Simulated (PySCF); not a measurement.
CH3FOPb (SMILES C[O][Pb][F]), singlet, at a GFN2-xTB geometry (such geometries of metal compounds can be far from the true shape) (core potentials on Pb). Base run: DF-R2SCAN/def2-SV(P) run with PySCF.

The PySCF input:
```python
from pyscf import gto, scf, dft

mol = gto.M(
    atom='''
Pb   -0.07775683    0.04072457    0.43948144
F    -1.71388845    1.00713480   -0.48793099
O     1.13248161   -0.65041522   -1.07761585
C     1.38862290   -0.78553675   -2.43524692
H     0.60722976   -0.32218403   -3.04625959
H     2.34959410   -0.31525811   -2.67545945
H     1.45264187   -1.84964365   -2.69197202
''',
    basis='def2-sv(p)',
    ecp={'Pb': 'def2-sv(p)'},
    verbose=4,
    max_memory=1800,
)

mf = dft.RKS(mol)
mf.xc = 'r2scan'
mf = mf.density_fit(auxbasis='def2-universal-jkfit')
mf.kernel()
```

The job was repeated with other settings on one machine. Differences are taken from the largest basis of the def2 family in the series, which isn't the basis-set limit (def2-QZVPP: -6.505 eV). The cheapest run took about 11 core-seconds (a rough figure).

```
setting     basis functions  cost, times the cheapest (rough)  difference in HOMO energy (eV)
----------  ---------------  --------------------------------  ------------------------------
def2-SV(P)               74                                 1                           0.241
def2-SVP                 83                                 1                           0.248
def2-TZVP               161                                 2                           0.041
def2-TZVPP              185                                 3                           0.040
def2-QZVPP              343                                 8                       reference
```

Times come from a shared machine, hold the start-up and are rough.
